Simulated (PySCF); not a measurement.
**Levels of Bh¹⁰²⁺ from EOM-EA-GCCSD**

Reference: closed-shell Bh¹⁰³⁺, [He] 2s2; one electron is added. Calculated with PySCF 2.14, two-component X2C-1e with screened spin-orbit coupling, an uncontracted even-tempered set (16 s from 30 bohr⁻², ratio 2.6; 14 p from 39 bohr⁻², ratio 2.6; 7 d from 40 bohr⁻², ratio 2.8; 4 f from 740 bohr⁻², ratio 2.8); frozen nothing; the 26 highest virtual spinors dropped; of the others 56 kept and the rest restored at second order. No Breit or QED terms. Binding energies in eV.

```csv
level,Koopmans,second order,EOM-CCSD
2p1/2,46933.9,46932.1,46926.5
2p3/2,38027.3,38029.0,38029.0
```

For comparison, the ionisation energy of Bh¹⁰²⁺ is 46900 ± 500 eV (theoretical estimate listed by NIST; NIST Atomic Spectra Database, ionization energies).

Only part of the computed levels is shown.
